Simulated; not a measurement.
```yaml
crystal:
  periodic: [false, false, false]
  atoms:
    - {symbol: Ce, position_ang: [0.433426, -0.674173, -1.057086]}
    - {symbol: O, position_ang: [2.117562, -0.047772, 0.061089]}
    - {symbol: C, position_ang: [3.019966, 0.484141, 0.976721]}
    - {symbol: H, position_ang: [3.718855, 1.216276, 0.501133]}
    - {symbol: H, position_ang: [3.654998, -0.306344, 1.448345]}
    - {symbol: H, position_ang: [2.508162, 1.024386, 1.811242]}
    - {symbol: O, position_ang: [-0.675655, 1.016034, -1.670455]}
    - {symbol: C, position_ang: [-1.464814, 2.153747, -1.800690]}
    - {symbol: H, position_ang: [-1.675240, 2.393381, -2.872429]}
    - {symbol: H, position_ang: [-0.978114, 3.058913, -1.360229]}
    - {symbol: H, position_ang: [-2.456949, 2.041041, -1.297032]}
    - {symbol: O, position_ang: [-0.804305, -1.903305, 0.134762]}
    - {symbol: C, position_ang: [-1.655314, -2.481918, 1.069741]}
    - {symbol: H, position_ang: [-1.108954, -3.147771, 1.782744]}
    - {symbol: H, position_ang: [-2.444602, -3.109294, 0.585336]}
    - {symbol: H, position_ang: [-2.189020, -1.717331, 1.686808]}
basis:
  gaussian: {orbitals: def2-TZVP}
magnetization: {spin_polarized: true, initial_magnetization: 1}
hamiltonian: {xc: {name: r2SCAN0}}
scf: {omitted_lower_state_checks: [starts]}
output: {forces: true}
```

```sh
$ dft run in.yaml --threads 4 --pin off --events-out ev --progress --plain --max-ram 6963MiB
```

Shortened log:

```
Functional definition: r2SCAN0
2276 factors; their error is unknown
mean field evaluation 1: about -22295.9603 eV, gradient 9.0e1 eV
mean field evaluation 2: about -19892.7555 eV, gradient 1.1e3 eV
mean field evaluation 4: about -21090.7884 eV, gradient 7.9e2 eV
mean field evaluation 8: about -22328.2765 eV, gradient 1.1e0 eV
mean field evaluation 16: about -22328.3380 eV, gradient 8.3e-2 eV
mean field evaluation 32: about -22328.4092 eV, gradient 3.3e-2 eV
mean field evaluation 64: about -22328.4092 eV, gradient 5.2e-8 eV
mean field -22328.40922555 eV, -820.5539042997 hartree, gradient 1.1e-7 eV, S^2 0.752115; 0 other end points of the search recorded, 0 dependent functions left out
reference -22328.40925206 eV, -820.5539052739 hartree; 41, 40 occupied and 292, 293 virtual orbitals, 2276 factors
Total energy: -22328.40925206 eV, -820.5539052739 hartree
Atom 0 at     0.433426    -0.674173    -1.057086 Å, force    -0.052153     0.047989     0.056837 eV/Å
Atom 1 at     2.117562    -0.047772     0.061089 Å, force     0.398820     0.190316     0.336361 eV/Å
Atom 2 at     3.019966     0.484141     0.976721 Å, force     0.394358     0.228944     0.397670 eV/Å
Atom 3 at     3.718855     1.216276     0.501133 Å, force    -0.512804    -0.499645     0.232329 eV/Å
Atom 4 at     3.654998    -0.306344     1.448345 Å, force    -0.470417     0.458133    -0.363954 eV/Å
Atom 5 at     2.508162     1.024386     1.811242 Å, force     0.261864    -0.382855    -0.600543 eV/Å
Atom 6 at    -0.675655     1.016034    -1.670455 Å, force    -0.296794     0.412975    -0.080058 eV/Å
Atom 7 at    -1.464814     2.153747    -1.800690 Å, force    -0.339458     0.484354    -0.072644 eV/Å
Atom 8 at    -1.675240     2.393381    -2.872429 Å, force     0.186505    -0.228310     0.679575 eV/Å
Atom 9 at    -0.978114     3.058913    -1.360229 Å, force    -0.250375    -0.659536    -0.264182 eV/Å
Atom 10 at    -2.456949     2.041041    -1.297032 Å, force     0.692162    -0.009972    -0.307596 eV/Å
Atom 11 at    -0.804305    -1.903305     0.134762 Å, force    -0.310788    -0.239925     0.321493 eV/Å
Atom 12 at    -1.655314    -2.481918     1.069741 Å, force    -0.388084    -0.261860     0.397023 eV/Å
Atom 13 at    -1.108954    -3.147771     1.782744 Å, force    -0.277398     0.465938    -0.514059 eV/Å
Atom 14 at    -2.444602    -3.109294     0.585336 Å, force     0.561281     0.440330     0.240865 eV/Å
Atom 15 at    -2.189020    -1.717331     1.686808 Å, force     0.403283    -0.446877    -0.459118 eV/Å
Dipole moment:     0.207090    -0.346640    -0.538768 e Å
Checks for a lower state left out: starts
```

It took 3.4 min on 4 threads of Intel Xeon Platinum 8375C on a shared host, peak host memory 2.9 GiB.

In the def2 sets Ce takes a core potential; there is no spin–orbit coupling. With an open 4f shell the SCF may have ended on a state above the lowest.
